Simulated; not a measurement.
All-electron atom: Cn0.25+ in [Rn] 5f14 6d8.25 7s2 7p1.5 (fractional occupations, a model configuration). Calculated with a radial shooting solver on a logarithmic mesh with Libxc functionals: Dirac Kohn-Sham, PBE, spin-unpolarised, spherical densities, point nucleus; open shells are shared between the two j in proportion to 2j + 1.

Spin-orbit splittings of the eigenvalues, e(l+1/2) - e(l-1/2), with zeta = 2 splitting/(2l+1) and mean radii in bohr:

shell  occ.  splitting (eV)  zeta (eV)  <r> j=l-1/2  <r> j=l+1/2
2p        6           10910       7272      0.03114      0.04462
3p        6            2638       1759      0.09848       0.1225
3d       10           447.3      178.9       0.1044       0.1109
4p        6           751.2      500.8       0.2243       0.2682
4d       10           120.3      48.14       0.2595       0.2711
4f       14           35.38      10.11       0.2504       0.2558
5p        6           214.6      143.1       0.4606       0.5468
5d       10           30.12      12.05       0.5785       0.6041
5f       14           6.313      1.804       0.7028       0.7196
6p        6               ?          ?       0.9906        1.223
6d     8.25           3.510      1.404        1.593        1.714
7p      1.5           3.608      2.405        2.856        3.995

Estimate the 6p splitting.

Answer. 44.56 eV (zeta = 29.70 eV).

Time and hardware: the run behind this needed 0.23 s of wall time on one thread (processor not recorded).
